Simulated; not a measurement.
Values are calculated unless marked as measured or tabulated.
Ionisation of neutral actinium, [Rn] 6d1 7s2, to Ac+, [Rn] 7s2, under several functionals. Scalar-relativistic Kohn-Sham, spin-unpolarised, spherical densities, point nucleus; a radial shooting solver on a logarithmic mesh with Libxc functionals.

| functional | E(Ac) (hartree) | Exc (hartree) | IE (eV) | -e(HOMO) (eV) | <r> HOMO (bohr) | IE error (eV) |
|---|---|---|---|---|---|---|
| LDA (Slater exchange, Perdew-Wang correlation) | -25690.8124 | -431.8285 | 5.273 | 2.373 | 3.538 | -0.107 |
| B86b exchange with PBE correlation | -25705.5251 | -446.4287 | 5.141 | 2.266 | 3.553 | -0.239 |
| exchange-only LDA | -25681.4324 | -422.3624 | 4.270 | 1.482 | 3.693 | -1.111 |
| PBEsol | -25697.4442 | -438.3960 | 5.152 | 2.270 | 3.544 | -0.228 |
| exchange-only PBE | -25698.4155 | -439.2615 | 4.338 | 1.570 | 3.731 | -1.042 |
| BP86 | -25706.5287 | -447.4237 | 5.257 | 2.370 | 3.545 | -0.124 |

NIST Atomic Spectra Database: 5.380 eV (measured). Closest: LDA (Slater exchange, Perdew-Wang correlation). The Delta-SCF values span 1.00 eV, the total energies 25.10 hartree. The highest occupied level is 6d. Spin polarisation and multiplet splitting are left out, so open shells lie too high by an amount that depends on their filling. Spin-orbit splitting is averaged out at the scalar-relativistic level.

Beside tabulated values, note that spin-unpolarised runs miss the spin-polarisation part of the exchange energy of open shells, and scalar-relativistic runs lack spin-orbit coupling.

Time and hardware: 12 timed runs behind this took 0.22 to 0.25 s of wall time each (median 0.23 s), on one thread (processor not recorded).
